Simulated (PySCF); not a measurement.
Isomers of C4H8ClNSi.

All values: PBE0/pcSseg-1 (PySCF) at GFN2-xTB geometries, gas phase, one conformer each.

Question: Rank by the lowest IAO charge on any atom, lowest value first.
A. `[H]/[N:5]=[CH:4]/[C:3](=[CH:2]/[CH3:1])[SiH2:6][Cl:7]` with C2–C3–C4–N5 179°, C2–C3–Si6–Cl7 104°
B. `[CH2:1]=[CH:2][CH2:3][Si@H:4]([Cl:5])[N:6]=[CH2:7]` with C1–C2–C3–Si4 110°, C2–C3–Si4–Cl5 -172°, C3–Si4–N6–C7 -118°
C. `[CH3:1][C@:2]([SiH3:3])([Cl:4])[CH2:5][C:6]#[N:7]` with C1–C2–C5–C6 -64°
D. `[N:1]#[C:2][CH2:3][C@@H:4]([SiH3:5])[CH2:6][Cl:7]` with C2–C3–C4–Si5 -61°, C3–C4–C6–Cl7 63°

Answer: B (-0.556 e), A (-0.443 e), C (-0.422 e), D (-0.362 e).

Question: Rank by the highest IAO charge on any atom, lowest value first.
A. `[H]/[N:5]=[CH:4]/[C:3](=[CH:2]/[CH3:1])[SiH2:6][Cl:7]` with C2–C3–C4–N5 179°, C2–C3–Si6–Cl7 104°
B. `[CH2:1]=[CH:2][CH2:3][Si@H:4]([Cl:5])[N:6]=[CH2:7]` with C1–C2–C3–Si4 110°, C2–C3–Si4–Cl5 -172°, C3–Si4–N6–C7 -118°
C. `[CH3:1][C@:2]([SiH3:3])([Cl:4])[CH2:5][C:6]#[N:7]` with C1–C2–C5–C6 -64°

Answer: C (+0.599 e), A (+0.793 e), B (+1.055 e).

Question: Rank by HOMO energy, highest first.
A. `[H]/[N:5]=[CH:4]/[C:3](=[CH:2]/[CH3:1])[SiH2:6][Cl:7]` with C2–C3–C4–N5 179°, C2–C3–Si6–Cl7 104°
B. `[N:1]#[C:2][CH2:3][C@@H:4]([SiH3:5])[CH2:6][Cl:7]` with C2–C3–C4–Si5 -61°, C3–C4–C6–Cl7 63°
C. `[CH3:1][C@:2]([SiH3:3])([Cl:4])[CH2:5][C:6]#[N:7]` with C1–C2–C5–C6 -64°
D. `[CH2:1]=[CH:2][CH2:3][Si@H:4]([Cl:5])[N:6]=[CH2:7]` with C1–C2–C3–Si4 110°, C2–C3–Si4–Cl5 -172°, C3–Si4–N6–C7 -118°

Answer: D (-7.26 eV), A (-7.58 eV), C (-8.44 eV), B (-8.68 eV).

All values together:

```
                 SMILES  μ (D)  HOMO (eV)  LUMO (eV)  lowest IAO charge (e)  highest IAO charge (e)  lowest Hirshfeld charge (e)  highest Hirshfeld charge (e)
      C=CC[Si@H](Cl)N=C   2.57      -7.26      -1.20             -0.556 (C)             +1.055 (Si)                   -0.231 (N)                   +0.387 (Si)
  C[C@]([SiH3])(Cl)CC#N   1.85      -8.44      -0.48             -0.422 (C)             +0.599 (Si)                   -0.216 (N)                   +0.301 (Si)
[H]/N=C/C(=C/C)[SiH2]Cl   3.74      -7.58      -1.33             -0.443 (N)             +0.793 (Si)                   -0.201 (N)                   +0.319 (Si)
  N#CC[C@@H]([SiH3])CCl   3.64      -8.68      -0.04             -0.362 (C)             +0.588 (Si)                   -0.221 (N)                   +0.322 (Si)
```

Conformers: `[CH2:1]=[CH:2][CH2:3][Si@H:4]([Cl:5])[N:6]=[CH2:7]` with C1–C2–C3–Si4 110°, C2–C3–Si4–Cl5 -172°, C3–Si4–N6–C7 -118°; `[CH3:1][C@:2]([SiH3:3])([Cl:4])[CH2:5][C:6]#[N:7]` with C1–C2–C5–C6 -64°; `[H]/[N:5]=[CH:4]/[C:3](=[CH:2]/[CH3:1])[SiH2:6][Cl:7]` with C2–C3–C4–N5 179°, C2–C3–Si6–Cl7 104°; `[N:1]#[C:2][CH2:3][C@@H:4]([SiH3:5])[CH2:6][Cl:7]` with C2–C3–C4–Si5 -61°, C3–C4–C6–Cl7 63°.

Run times: 4 timed runs behind this (PBE0/pcSseg-1 NMR shielding; inputs of 15 atoms) needed 27 to 46 s of wall time each, on one thread of various Arm Neoverse and Intel Xeon processors. The hosts were shared, so the times are rough.
